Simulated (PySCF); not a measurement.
**What settings do to a single point of Ce(Cp)2(BH4)**

The sound run of Ce(Cp)2(BH4) (singlet in the valence; each metal's 4f electrons, 1 of them, lie in its core potential, out of spins and levels) uses PySCF 2.14.0, RKS PBE0, Ce lcecp-1-SVP with ECP47, C def2-SVP, H def2-SVP, B def2-SVP; non-relativistic Hamiltonian with scalar-relativistic core potentials where named; density fitting; no spin-orbit coupling, grid (50, 194), threshold 1e-8 Eh and 55 cycles, at the relaxed geometry:

```xyz
26

Ce    0.0023   -0.1893   -0.3976
C     2.3194   -1.2231    0.7873
C     2.8009   -0.4024   -0.2643
C     2.5129    0.9408    0.0664
C     1.8602    0.9537    1.3279
C     1.7492   -0.3834    1.7760
H     2.4244   -2.3081    0.8520
H     3.3166   -0.7429   -1.1623
H     2.7762    1.8153   -0.5306
H     1.5455    1.8420    1.8777
H     1.3227   -0.7089    2.7254
C    -2.1753    1.1905    0.6675
C    -2.7502    0.3333   -0.3048
C    -2.6183   -0.9955    0.1553
C    -1.9713   -0.9620    1.4207
C    -1.7078    0.3898    1.7393
H    -2.1502    2.2809    0.6234
H    -3.2139    0.6448   -1.2410
H    -2.9859   -1.8872   -0.3558
H    -1.7646   -1.8224    2.0596
H    -1.2469    0.7543    2.6576
B    -0.0095    0.0908   -2.9922
H    -0.0124    0.2655   -4.1899
H     1.0093   -0.5139   -2.5988
H    -1.0107   -0.5414   -2.5972
H    -0.0228    1.1790   -2.3511
```

There Ce1 has a Mulliken charge of 0.84 e and the dipole about the centre of mass is 3.03 D. Each run below changes one thing and starts from free metal ions and neutral atoms unless it says otherwise; with 55 cycles, smearing, a level shift and second-order steps follow where DIIS fails, and their cycles count. Energy shifts count from the sound run. On f atoms grids over 110 angular points are at least (60, 302).

| change | outcome | cycles | energy shift (eV) | largest force component (eV/Å) | charge on Ce1 (e) | dipole about the centre of mass (D) |
| --- | --- | --- | --- | --- | --- | --- |
| all coordinates × 1.05 | converged | 10 | 1.92 | 1.72 | 0.96 | 3.20 |
| C12 put 0.8 Å from Ce1, limit 59 cycles | converged | 19 | 195.26 | 606.31 | 1.61 | 7.06 |
| grid (15, 26) | converged | 9 | 2.55 | 0.66 | 0.72 | 3.02 |

Task: How does the run with this change end: start from a density of up to 30 smeared cycles (not counted)?

Result: outcome converged, cycles 7, energy shift (eV) 0.0000, largest force component (eV/Å) 0.01, charge on Ce1 (e) 0.84, dipole about the centre of mass (D) 3.03.

Unsound on purpose, so not properties of the compound: C12 put 0.8 Å from Ce1, limit 59 cycles; grid (15, 26).

Forces carry noise of the integration grid, about 0.01 to 0.03 eV/Å.

No frequency check is given that shows the relaxed geometry to be a minimum. An lcecp potential fixes the number of 4f electrons, so in runs with it no electron can move into or out of that shell.

Timing: 6 timed runs behind this (inputs of 26 atoms) took 20 s to 8 min of wall time each (median 31 s), on 4 threads of Arm Neoverse V1. The hosts were shared, so the times are rough.
